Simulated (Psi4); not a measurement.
H$_{4}$F$_{2}$O$_{2}$Si$_{2}$, singlet, at a GFN2-xTB geometry.

Here is a job for Psi4.
```
memory 2 GB

molecule mol {
0 1
  O     1.898293    0.963019   -0.173021
  Si    0.742644   -0.067209    0.216118
  F     0.605431   -0.243639    1.793665
  F     1.074741   -1.548037   -0.269527
  O    -0.604118    0.461720   -0.423231
  Si   -2.206912    0.289819   -0.697802
  H     2.798798    0.828830    0.109550
  H    -2.394361   -0.958713   -1.433322
  H    -2.504924    1.483567   -1.481278
  H    -2.874713    0.256946    0.601393
}

set basis def2-svpd
set reference rhf
set freeze_core true

energy('mp2')
print_variables()
```

### Question
What does this run give for the number of basis functions, total energy?

### Answer

* **number of basis functions**: 172
* **total energy**: -929.6113 Eh
